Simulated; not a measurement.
The same path of C2H5NOSi (10 atoms, charge 0, multiplicity 1) was run twice with different band settings. Lost on the way: C3–H8. Made: O4–H8.

The calculation used UKS PBE/STO-3G.

Relaxed end points:

```xyz
10
Properties=species:S:1:pos:R:3
C -0.874 0.475 0.801
N -0.790 -0.845 0.942
C 0.292 -1.363 -0.053
O 0.960 -0.373 -0.910
Si 0.291 1.178 -0.487
H -1.604 1.010 1.443
H -0.222 -2.136 -0.689
H 1.052 -1.903 0.578
H 1.323 2.088 0.019
H -0.343 1.818 -1.643
```

```xyz
10
Properties=species:S:1:pos:R:3
C -1.059 0.500 0.770
N -1.026 -0.857 0.878
C -0.022 -1.574 0.316
O 0.769 -0.588 -0.778
Si 0.276 1.102 -0.330
H -1.790 1.080 1.347
H -0.333 -2.447 -0.308
H 1.752 -0.708 -0.503
H 1.531 1.649 0.198
H -0.016 1.792 -1.588
```

Common settings: spring 5.0 eV/Å²; optimiser quadratic models (default); start path through a guess of the saddle point; force threshold 0.05 eV/Å; end points relaxed.

| run | movable images | climbing image | iteration limit |
| --- | --- | --- | --- |
| 1 | 5 | yes | 42 |
| 2 | 6 | no | 43 |

**Question.** What does each run give, and how far can it be trusted?

**Answer.** Run 1: converged after 10 iterations, highest image 3.003 eV above the first end. Neighbouring images differ by up to 1.7 eV, so the band resolves the path poorly. A vibrational analysis at the climbing image gives one clearly imaginary mode, 1029i cm⁻¹: a first-order saddle point.
Run 2: converged after 10 iterations, highest image 3.002 eV above the first end. Neighbouring images differ by up to 1.6 eV, so the band resolves the path poorly. No image climbed, so the highest image needn't sit at the top of the path.
The orbitals stay closed-shell, which can raise the energy where a bond breaks towards radicals; this wasn't checked here. Limits of this set-up: minimal basis.

Wall-clock times: PBE/STO-3G relaxation (2 runs, 10 atoms), 46 to 67 s each; PBE/STO-3G vibrational analysis, 3.4 min; PBE/STO-3G path search (2 runs, 10 atoms), 4.3 to 4.9 min each. They ran on one thread of Intel Xeon Platinum 8175M (Skylake/Cascade Lake). Launch command: `dft run input.yaml --threads 1 --pin off --max-ram 2048MiB --backend cpu --events-out ev --progress --plain --runs-dir out`. This isn't a like-for-like benchmark. The hosts were shared with other jobs. The program was a development build.
